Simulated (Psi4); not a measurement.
Someone meant to run SCAN/6-31G** run with Psi4 on ClK, singlet, geometry from GFN2-xTB (such geometries of metal compounds can be far from the true shape).

Here is a job for Psi4.
```
memory 2 GB

molecule mol {
0 1
K    -0.000000   -0.000000   -1.217850
Cl    0.000000    0.000000    1.361126
symmetry d2h
}

set {
  basis 6-31g**
  reference rks
}

energy('scan')
print_variables()
```

What the program printed (banner, timings and long lists left out):

```
Traceback (most recent call last):
  File "psi4", line 375, in <module>
  File "<string>", line 15, in <module>
  File "site-packages/psi4/driver/molutil.py", line 288, in geometry

RuntimeError:
Fatal Error: User specified point group (D2h) is not a subgroup of the highest detected point group (C2v(Z)). If this is because the symmetry increased, try to start the calculation again from the last geometry, after checking any symmetry-dependent input, such as DOCC.
The most recent 5 function calls were:

psi::PsiException::PsiException(std::__cxx11::basic_string<char, std::char_traits<char>, std::allocator<char> >, char const*, int)
psi::Molecule::update_geometry()

Printing out the relevant lines from the Psithon --> Python processed input file:
    from psi4.driver.wrapper_database import database, db, DB_RGT, DB_RXN
    from psi4.driver.wrapper_autofrag import auto_fragments
    psi4_io = core.IOManager.shared_object()
    core.set_memory_bytes(2000000000)

--> mol = geometry("""
    0 1
    K    -0.000000   -0.000000   -1.217850
    Cl    0.000000    0.000000    1.361126
    symmetry d2h
    ""","mol")

!----------------------------------------------------------------------------------!
!                                                                                  !
! Fatal Error: User specified point group (D2h) is not a subgroup of the highest   !
!     detected point group (C2v(Z)). If this is because the symmetry increased,    !
!     try to start the calculation again from the last geometry, after checking    !
!     any symmetry-dependent input, such as DOCC.                                  !
! The most recent 5 function calls were:                                           !
! psi::PsiException::PsiException(std::__cxx11::basic_string<char,                 !
!     std::char_traits<char>, std::allocator<char> >, char const*, int)            !
! psi::Molecule::update_geometry()                                                 !
!                                                                                  !
!----------------------------------------------------------------------------------!
```

Task: Find the mistake and give the fix.

Result: A point group was forced that the molecule lacks. The program stops before any SCF cycle: `Fatal Error: User specified point group (D2h) is not a subgroup of the highest`. Mend: drop the line.
```diff
-symmetry d2h
 }
```
The mended run converges to -1060.26556 Eh.
